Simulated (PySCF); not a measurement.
Molecule: `OCc1ccco1`, C5H6O2.

Bonds (- single, = double, # triple, : aromatic): O1-C2 1.404 Å, C2-C3 1.487 Å, C3:C4 1.365 Å, C4:C5 1.431 Å, C5:C6 1.362 Å, C6:O7 1.350 Å, O7:C3 1.357 Å. O1 carries H8; C2 carries H9, H10; C4 carries H11; C5 carries H12; C6 carries H13.

Geometry PBE0-D3(BJ)/def2-SVP throughout; GIAO in PySCF 2.14.0 with density-fitted response routines, gas phase, one conformer, non-relativistic; equivalent atoms averaged; functional PBE0.

For orientation, pcSseg-0 gives these shifts δ (against H2O, TMS at the same level): O7 309.4, O1 28.4, C3 166.5, C6 155.6, C5 122.8, C4 119.8, H11 6.21, H9/H10 4.82, H8 -0.21 ppm.

A run gave: O7 254.8, O1 24.3, C3 145.6, C6 133.0, C5 106.1, C4 103.3, H11 5.98, H9/H10 4.42, H8 0.10 ppm (shifts δ (against H2O, TMS at the same level)).

Which basis set was used in that run?
A. 6-311+G(2d,p)
B. cc-pVDZ
C. 6-31G*
D. STO-3G

## Answers

C. O7 tells them apart best: 6-31G* gives 254.8, STO-3G gives 179.7, 6-311+G(2d,p) gives 289.3, cc-pVDZ gives 282.8 ppm.

Wall time of the runs with 13 atoms in the input: PBE0/STO-3G NMR shielding, 3.4 s; PBE0/pcSseg-0 NMR shielding, 5.2 s; PBE0/6-31G* NMR shielding, 9.8 s; PBE0/cc-pVDZ NMR shielding, 11 s; PBE0/6-311+G(2d,p) NMR shielding, 27 s. They ran on one thread (processor not recorded). This isn't a like-for-like benchmark.
